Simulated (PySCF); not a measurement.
Vertical excitation energies

Compound: (LiCCH)2 ring, C4H2Li2.
Geometry (PBE0-D3(BJ)/def2-SVP, Å), atoms numbered from 1 in this order:
```
atom  x, y, z in Å
Li1    0.7289    0.4122   -0.9624
C2     1.1540    0.2969    1.0728
C3     2.2740    0.7592    0.8229
Li4   -0.7336   -0.4084    0.9639
C5    -1.1551   -0.2942   -1.0793
C6    -2.2722   -0.7604   -0.8225
H7     3.2714    1.1553    0.7136
H8    -3.2674   -1.1607   -0.7091
```

Computed, not measured: TDDFT B3LYP/def2-SVPD, vertical, gas phase, core orbitals frozen in the response in PySCF.

Question: What does the calculation give for the low-lying excited states?

Answer: 

```tsv
state	E (eV)	ν̃ (cm⁻¹)	f	symmetry	main configurations (H = HOMO, L = LUMO)
S1	5.08	40960	0.0000	–	H→L (93%)
S2	5.29	42670	0.028	Au	H-1→L (90%)
S3	5.62	45300	0.038	Bu	H-2→L (81%)
S4	5.74	46330	0.0000	–	H-3→L (88%)
S5	5.88	47410	0.090	Bu	H-4→L (92%)
S6	6.00	48410	0.0043	Au	H→L+1 (96%)
S7	6.21	50050	0.0000	–	H-1→L+1 (96%)
S8	6.26	50520	0.0000	–	H-2→L+2 (84%)
S9	6.32	51010	0.088	Bu	H→L+2 (67%), H-3→L+1 (12%)
S10	6.39	51510	0.0077	Au	H-3→L+2 (78%), H-2→L+4 (9%)
```

Triplets (Tamm–Dancoff): T1 4.86 eV, H→L (81%); T2 4.89 eV, H-2→L (49%), H→L+2 (14%), H-2→L+3 (8%); T3 4.97 eV, H-3→L (46%), H-1→L+2 (11%), H-3→L+3 (9%); T4 5.04 eV, H-1→L (74%).

The lowest singlet lies at 5.08 eV (244 nm, ultraviolet) and is dark (f under 0.0005); its leading configuration is HOMO→LUMO (93%). The largest oscillator strength of a single state is 0.090. Löwdin shares by element: HOMO carbon 94%; LUMO lithium 69%, carbon 17% or more. The listed states span 1.31 eV, and the widest gap between neighbours is 0.33 eV (S2 to S3). Orbital energies (eV): HOMO-3 -7.58, HOMO-2 -7.45, HOMO-1 -7.28, HOMO -7.04, LUMO -0.95, LUMO+1 -0.28, LUMO+2 0.01. Of the 10 states listed, 4 reach f = 0.01 and 4 stay under 0.0005. No computed singlet lies in the visible range (380 to 750 nm); the lowest, at 244 nm, stands 1.82 eV above its violet end (3.26 eV). The vertical ionisation energy (ΔSCF) is 9.19 eV, 2.80 eV above S10. Symmetry labels in C2h follow from the direction of the transition dipole and are given only for states with f of 0.002 or more. The window holds the lowest 10 singlets.

One conformer stands for the species.

Run time: the TDDFT B3LYP/def2-SVPD run behind this (8 atoms in its input) took 26 s on one thread (processor not recorded).
